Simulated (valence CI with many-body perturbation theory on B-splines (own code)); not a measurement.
**Cm⁸¹⁺: electric-dipole lines**

Level of theory: relativistic CI+MBPT: five valence electrons over a frozen Dirac-Fock core [Ne], a basis of 11 s, 11 p, 10 d, 8 f, 5 g, 2 h functions for each j, with the one-electron correlation potential Σ1 (screened to all orders), the two-electron term Σ2, the three-electron term Σ3, Breit, model QED; selected single and double excitations, second order for the rest, scaled by the run's own slope (own B-spline code, finite nucleus).

No measured spectrum was set against this ion. As an estimate, large intervals hold to a few tenths of a per cent, small ones and those within an open d or f shell to about a per cent. Among the levels kept, up to 3400 cm⁻¹ of a level comes from second order outside the variational space, and about a tenth of that is noise between levels of different J, which matters for small intervals.

Lines 101 to 150 of 596 in falling wavelength, among levels below 268.84 Ry, chosen from the strongest by gf and those to the six lowest levels. Wavelengths and rates use the calculated energies. Electric multipoles are in the length gauge, E1 and E2 with the static RPA response of the core. Weak lines are less certain than strong ones. Lines between different terms over intervals too small for the method are left out, as are lines whose strength nearly cancels. The highest levels of a list are the least certain.

Levels are named by their leading jj configuration (3d3/2^4 stands for four electrons in 3d with j = 3/2), which in mixed levels can hold well under half, so a name can repeat and another be missing. Letters in brackets count levels of one name in rising energy.

```csv
λ vac (Å),Upper,Lower,A (s⁻¹),S (a.u.) with core polarisation,S without
20.88,(3s 3p1/2 3p3/2^2 3d5/2) J=1/2 [a],(3s 3p1/2 3p3/2^3) J=3/2 [a],4.34e+11,3.90e-03,3.94e-03
20.88,(3s^2 3p1/2 3d5/2^2) J=5/2,(3s^2 3p1/2 3p3/2 3d5/2) J=3/2 [b],6.14e+11,1.65e-02,1.67e-02
20.87,(3s^2 3p3/2 3d3/2 3d5/2) J=9/2 [a],(3s^2 3p3/2^2 3d3/2) J=7/2,1.59e+11,7.15e-03,7.21e-03
20.83,(3s^2 3p3/2 3d3/2 3d5/2) J=3/2 [a],(3s^2 3p3/2^2 3d3/2) J=1/2,3.22e+11,5.76e-03,5.81e-03
20.83,(3s 3p1/2^2 3p3/2 3d5/2) J=3/2 [a],(3s^2 3p1/2 3p3/2 3d3/2) J=3/2 [a],3.20e+11,5.71e-03,5.76e-03
20.80,(3s^2 3p1/2 3p3/2 3d5/2) J=5/2 [a],(3s^2 3p1/2 3p3/2^2) J=5/2,4.89e+11,1.30e-02,1.31e-02
20.71,(3s^2 3p1/2 3d3/2 3d5/2) J=7/2 [a],(3s^2 3p1/2 3p3/2 3d3/2) J=7/2,2.47e+11,8.66e-03,8.74e-03
20.70,(3s 3p1/2^2 3d5/2^2) J=7/2,(3s^2 3p1/2 3d3/2 3d5/2) J=5/2 [a],8.24e+11,2.89e-02,2.91e-02
20.67,(3s^2 3p3/2 3d3/2 3d5/2) J=3/2 [a],(3s^2 3p3/2^2 3d3/2) J=3/2 [a],2.91e+11,5.08e-03,5.13e-03
20.64,(3s 3p1/2^2 3d5/2^2) J=3/2,(3s 3p1/2^2 3p3/2 3d5/2) J=3/2 [b],3.60e+11,6.24e-03,6.30e-03
20.64,(3s 3p1/2^2 3d3/2 3d5/2) J=3/2 [b],(3s 3p1/2^2 3p3/2 3d3/2) J=1/2 [b],3.04e+11,5.28e-03,5.33e-03
20.60,(3s 3p1/2^2 3d3/2 3d5/2) J=7/2 [a],(3s 3p1/2^2 3p3/2 3d3/2) J=7/2,1.10e+11,3.80e-03,3.84e-03
20.59,(3s^2 3p1/2 3d3/2 3d5/2) J=5/2 [c],(3s^2 3p1/2 3p3/2 3d3/2) J=3/2 [c],1.06e+12,2.73e-02,2.76e-02
20.55,(3s^2 3p3/2 3d3/2 3d5/2) J=1/2 [a],(3s^2 3p3/2^2 3d3/2) J=1/2,4.85e+11,4.15e-03,4.19e-03
20.53,(3s 3p1/2 3p3/2^2 3d5/2) J=3/2 [b],(3s 3p1/2 3p3/2^3) J=5/2,5.91e+11,1.01e-02,1.02e-02
20.50,(3s 3p1/2^2 3d5/2^2) J=9/2,(3s 3p1/2^2 3p3/2 3d5/2) J=7/2 [a],1.10e+12,4.68e-02,4.72e-02
20.49,(3s 3p1/2^2 3d5/2^2) J=3/2,(3s 3p1/2^2 3p3/2 3d5/2) J=1/2,5.21e+11,8.84e-03,8.92e-03
20.45,(3s^2 3p1/2 3p3/2 3d5/2) J=3/2 [a],(3s^2 3p1/2 3p3/2^2) J=3/2,7.25e+11,1.22e-02,1.23e-02
20.44,(3s^2 3p1/2 3d5/2^2) J=5/2,(3s^2 3p1/2 3p3/2 3d5/2) J=7/2 [b],3.33e+11,8.42e-03,8.50e-03
20.43,(3s 3p1/2 3p3/2^2 3d5/2) J=3/2 [c],(3s 3p1/2 3p3/2^3) J=1/2,3.15e+11,5.31e-03,5.36e-03
20.42,(3s^2 3p3/2 3d3/2 3d5/2) J=5/2 [b],(3s^2 3p3/2^2 3d3/2) J=5/2,4.46e+11,1.12e-02,1.14e-02
20.39,(3s 3p1/2^2 3d3/2 3d5/2) J=5/2 [b],(3s 3p1/2^2 3p3/2 3d3/2) J=3/2 [b],5.21e+11,1.31e-02,1.32e-02
20.36,(3s 3p1/2^2 3d3/2 3d5/2) J=1/2,(3s 3p1/2^2 3p3/2 3d3/2) J=1/2 [b],7.62e+11,6.34e-03,6.40e-03
20.32,(3s 3p1/2^2 3d3/2 3d5/2) J=7/2 [b],(3s^2 3p1/2 3d3/2^2) J=5/2,5.12e+11,1.70e-02,1.71e-02
20.32,(3s^2 3p1/2 3d3/2 3d5/2) J=5/2 [a],(3s^2 3p1/2 3p3/2 3d3/2) J=5/2 [a],1.63e+11,4.04e-03,4.08e-03
20.29,(3s^2 3p3/2 3d3/2 3d5/2) J=7/2 [b],(3s^2 3p3/2^2 3d3/2) J=7/2,8.25e+11,2.72e-02,2.75e-02
20.29,(3s^2 3p3/2 3d3/2 3d5/2) J=3/2 [a],(3s^2 3p3/2^2 3d3/2) J=5/2,2.19e+11,3.62e-03,3.65e-03
20.29,(3s^2 3p1/2 3p3/2 3d5/2) J=5/2 [a],(3s^2 3p1/2 3p3/2^2) J=3/2,2.72e+11,6.72e-03,6.78e-03
20.28,(3s 3p1/2 3p3/2^2 3d5/2) J=5/2 [a],(3s 3p1/2 3p3/2^3) J=3/2 [a],2.81e+11,6.94e-03,7.00e-03
20.28,(3s 3p1/2^2 3p3/2 3d5/2) J=5/2,(3s 3p1/2^2 3p3/2^2) J=5/2,7.74e+11,1.91e-02,1.93e-02
20.26,(3s 3p1/2 3p3/2^2 3d5/2) J=1/2 [c],(3s 3p1/2 3p3/2^3) J=3/2 [b],6.87e+11,5.64e-03,5.70e-03
20.26,(3s^2 3p1/2^2 3d5/2) J=5/2,(3s^2 3p1/2^2 3p3/2) J=3/2,1.11e+12,2.74e-02,2.76e-02
20.25,(3s^2 3p3/2 3d3/2 3d5/2) J=3/2 [b],(3s^2 3p3/2^2 3d3/2) J=3/2 [b],9.52e+11,1.56e-02,1.57e-02
20.20,(3s^2 3p1/2 3d3/2 3d5/2) J=5/2 [b],(3s^2 3p1/2 3p3/2 3d3/2) J=3/2 [b],8.59e+11,2.10e-02,2.11e-02
20.20,(3s^2 3p1/2 3p3/2 3d5/2) J=3/2 [b],(3s^2 3p1/2 3p3/2^2) J=1/2,1.11e+12,1.80e-02,1.82e-02
20.19,(3s^2 3p3/2 3d3/2 3d5/2) J=5/2 [b],(3s^2 3p3/2^2 3d3/2) J=7/2,1.52e+11,3.70e-03,3.74e-03
20.17,(3s^2 3p1/2 3d3/2 3d5/2) J=3/2 [b],(3s^2 3p1/2 3p3/2 3d3/2) J=3/2 [c],2.75e+11,4.45e-03,4.49e-03
20.17,(3s^2 3p1/2 3d3/2 3d5/2) J=7/2 [a],(3s^2 3p1/2 3p3/2 3d3/2) J=5/2 [a],9.27e+11,3.00e-02,3.03e-02
20.16,(3s 3p1/2^2 3d5/2^2) J=7/2,(3s 3p1/2^2 3p3/2 3d5/2) J=7/2 [b],5.10e+11,1.65e-02,1.67e-02
20.14,(3s^2 3p1/2 3d5/2^2) J=7/2,(3s^2 3p1/2 3p3/2 3d5/2) J=5/2 [a],1.20e+11,3.88e-03,3.91e-03
20.13,(3s 3p1/2 3p3/2^2 3d5/2) J=1/2 [c],(3s 3p1/2 3p3/2^3) J=1/2,8.29e+11,6.67e-03,6.73e-03
20.11,(3s^2 3p1/2 3d3/2 3d5/2) J=9/2,(3s^2 3p1/2 3p3/2 3d3/2) J=7/2,1.17e+12,4.69e-02,4.73e-02
20.11,(3s 3p1/2^2 3p3/2 3d5/2) J=1/2,(3s 3p1/2^2 3p3/2^2) J=1/2,1.09e+12,8.77e-03,8.85e-03
20.07,(3s^2 3p1/2 3p3/2 3d5/2) J=1/2,(3s^2 3p1/2 3p3/2^2) J=1/2,1.45e+12,1.16e-02,1.17e-02
20.07,(3s 3p1/2^2 3d3/2 3d5/2) J=7/2 [a],(3s 3p1/2^2 3p3/2 3d3/2) J=5/2 [a],8.83e+11,2.82e-02,2.85e-02
20.06,(3s^2 3p1/2 3p3/2 3d5/2) J=5/2 [b],(3s^2 3p1/2 3p3/2^2) J=5/2,4.25e+11,1.01e-02,1.02e-02
20.03,(3s^2 3p3/2 3d3/2 3d5/2) J=3/2 [c],(3s^2 3p3/2^2 3d3/2) J=3/2 [b],3.77e+11,5.98e-03,6.04e-03
20.02,(3s 3p1/2^2 3d5/2^2) J=5/2,(3s 3p1/2^2 3p3/2 3d5/2) J=3/2 [a],2.43e+11,5.78e-03,5.83e-03
20.01,(3s^2 3p1/2 3d3/2 3d5/2) J=3/2 [a],(3s^2 3p1/2 3p3/2 3d3/2) J=3/2 [b],6.65e+11,1.05e-02,1.06e-02
20.00,(3s 3p1/2^2 3d3/2 3d5/2) J=3/2 [b],(3s 3p1/2^2 3p3/2 3d3/2) J=3/2 [b],5.77e+11,9.12e-03,9.20e-03
```

Timing: the run behind this took 2.4 min on one thread of Arm Neoverse V1. The host was shared with other jobs.
